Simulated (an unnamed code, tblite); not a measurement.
Cost and result up the ladder for SiMe2(OiPr)2 (C₈H₂₀O₂Si) (31 atoms). The state is a singlet with charge 0. Geometry: r2SCAN-D4/def2-SVP.

Cartesian coordinates in Å:
```
Si 1.045 -0.167 -0.022
C 2.401 1.111 -0.133
H 3.289 0.763 0.418
H 2.084 2.066 0.318
H 2.710 1.306 -1.173
C 1.554 -1.777 -0.822
H 2.391 -2.237 -0.271
H 1.874 -1.633 -1.867
H 0.718 -2.494 -0.822
O -0.380 0.391 -0.699
C -0.557 1.380 -1.705
C -1.998 1.855 -1.633
C -0.200 0.816 -3.074
H 0.110 2.242 -1.492
H -2.681 1.014 -1.836
H -2.191 2.651 -2.370
H -2.223 2.243 -0.629
H 0.857 0.507 -3.113
H -0.822 -0.068 -3.290
H -0.364 1.562 -3.868
O 0.726 -0.421 1.591
C -0.549 -0.585 2.208
C -0.319 -0.627 3.708
C -1.250 -1.832 1.687
H -1.176 0.296 1.960
H 0.304 -1.498 3.970
H -1.273 -0.701 4.252
H 0.207 0.280 4.040
H -1.446 -1.742 0.607
H -0.625 -2.723 1.864
H -2.217 -1.980 2.195
```

The unnamed code on 2 threads of AMD EPYC 7R13 on a shared host and a share (18 GiB) of an NVIDIA H100 80GB HBM3; xTB runs through tblite on one thread. Times are rough, summed over both states, and most runs start from the orbitals of an earlier one. PBE0-D4/def2-TZVP serves as the yardstick here, not as an exact answer. The other state is a doublet.

The xTB rows come from tblite. Single mean-field runs in def2-TZVP are fitted with def2-universal-jkfit.

Raw xTB energies of ions are shifted by several eV.

| level | functions | vertical IE (eV) | difference from PBE0-D4/def2-TZVP (eV) |
| --- | --- | --- | --- |
| PBE0-D4/def2-TZVP (with forces) | 467 | 9.04 | 0.00 |
| r2SCANh-D4/def2-TZVP | 467 | 8.85 | -0.18 |
| PBE-D4/def2-TZVP (with forces) | 467 | 8.46 | -0.58 |
| GFN2-xTB | 69 | 12.77 | 3.73 |
| GFN1-xTB | 89 | 13.69 | 4.65 |

**Question.** Estimate how long each takes.

**Answer.** r2SCANh-D4/def2-TZVP 12 s; PBE-D4/def2-TZVP (with forces) 14 s; PBE0-D4/def2-TZVP (with forces) 15 s. On shared hardware such times vary by a factor of up to 3.
